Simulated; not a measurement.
Trend from Cr to Sg: ionisation energy by Delta-SCF between NIST ground configurations, and size. Method: Dirac Kohn-Sham, PBE, spin-unpolarised, spherical densities, finite nucleus; open shells fill j = l - 1/2 first; Fermi nuclear charge, rms radius of each element as measured or else 0.836 A^(1/3) + 0.57 fm; computed with a radial shooting solver on a logarithmic mesh with Libxc functionals.

species	configuration	IE (eV)	NIST (eV)	kind	-e(HOMO) (eV)	outermost	<r> outermost (bohr)	r at 0.001 e/bohr^3 (bohr)
Cr	[Ar] 3d5 4s1	6.896	6.767	exp.	2.856 (3d5/2)	4s1/2	3.44	4.49
Mo	[Kr] 4d5 5s1	6.868	7.092	exp.	3.609 (4d5/2)	5s1/2	3.60	4.71
W	[Xe] 4f14 5d4 6s2	8.763	7.864	exp.	4.648 (5d3/2)	6s1/2	3.20	4.79
Sg	[Rn] 5f14 6d4 7s2	8.059	7.8	semi-emp.	3.995 (6d3/2)	7s1/2	3.04	4.79

Reference values: NIST Atomic Spectra Database (exp. = measured, semi-emp. = semi-empirical, theory = theoretical value adopted there). Spin polarisation and multiplet splitting are left out, so open shells lie too high by an amount that depends on their filling.

Beside tabulated values, note that spin-unpolarised runs miss the spin-polarisation part of the exchange energy of open shells.

Run times: 8 timed runs behind this took 0.08 to 0.2 s of wall time each (median 0.14 s), on one thread (processor not recorded).
